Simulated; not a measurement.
Cn, configuration [Rn] 5f14 6d10 7s2 (a chosen configuration; the ground configuration is not known). All-electron calculation, Dirac Kohn-Sham, RPBE, spin-unpolarised, spherical densities, point nucleus. Program: a radial shooting solver on a logarithmic mesh with Libxc functionals.

Normalised radial functions P(r) = r R(r) (large component), r in bohr:

```
   r/bohr * 7p1/2 (the largest magnitude, 0.588, reaches the edge; | marks zero)
 0.001635                             |*
 0.002251                             |*
   0.0031                             |*
 0.004304                             | *
 0.005927                             | *
 0.008162                             | *
  0.01133                             |  *
   0.0156                             |  *
  0.02166                             |  *
  0.02983                             |*
  0.04108                            *|
  0.05703                         *   |
  0.07853                         *   |
   0.1082                             *
   0.1501                             |    *
   0.2068                             |   *
    0.287                         *   |
   0.3953                     *       |
   0.5443                             | *
   0.7556                             |           *
    1.041                             |      *
    1.445                  *          |
    1.989     *                       |
     2.74  *                          |
    3.803       *                     |
    5.237               *             |
    7.212                       *     |
    10.01                           * |
```

7p1/2 (empty): eigenvalue -2.641 eV, 5 radial nodes at r = 0.0355, 0.109, 0.249, 0.524, 1.19 bohr, <r> = 3.39 bohr, 90 % of the charge inside 5.33 bohr.

The run behind this took 0.26 s of wall time on one thread (processor not recorded).
